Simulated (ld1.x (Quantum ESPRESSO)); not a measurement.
LDA (PZ) ultrasoft dataset for tellurium, scalar-relativistic all-electron reference.

* Element: tellurium
* Generator: ld1.x (Quantum ESPRESSO) 7.5
* Type: ultrasoft
* Functional: LDA (PZ)
* Relativity: scalar-relativistic
* Frozen core: [Kr] 4d10
* Valence charge: 6
* Reference configuration: 5s2 5p4
* Partial waves: 5s (bound): rcut 1.40, rcutus 1.85 bohr; 5s channel at -0.2 Ry: rcut 1.40, rcutus 1.85 bohr; 5p (bound): rcut 2.00, rcutus 2.25 bohr; 5p channel at 1.15 Ry: rcut 2.00, rcutus 2.25 bohr; 5d channel at 0.25 Ry: rcut 1.75, rcutus 2.30 bohr; 5d channel at 2.6 Ry: rcut 1.75, rcutus 2.30 bohr
* Local potential: all-electron potential smoothed inside 1.70 bohr (lloc = -2)
* Core correction: Bessel-smoothed model core inside 1.50 bohr
* Augmentation charge: PSQ, inside the norm-conserving radii

Results:

```json
{
  "Cutoffs needed": "10 Ry and 21 Ry (the cutoffs (Ry, on a coarse ladder) from which the occupation-weighted sum of valence levels, in a spherical-Bessel basis at the reference potential, stays within 10 and 1 mRy of its value at 400 Ry)",
  "Ghost test": "no extra level below or beside the all-electron valence levels (s, p, d, f tested) (spherical-Bessel basis up to 400 Ry, 20 bohr box)",
  "Configuration tests": "test run stopped at test 3 of 9 (negative rho)",
  "Lowest eigenvalue of the overlap operator": "0.42 (s channel)",
  "Density cutoff estimated by the generator": "129 Ry"
}
```

Generation and tests took about 0.96 s on one core of a shared server CPU.
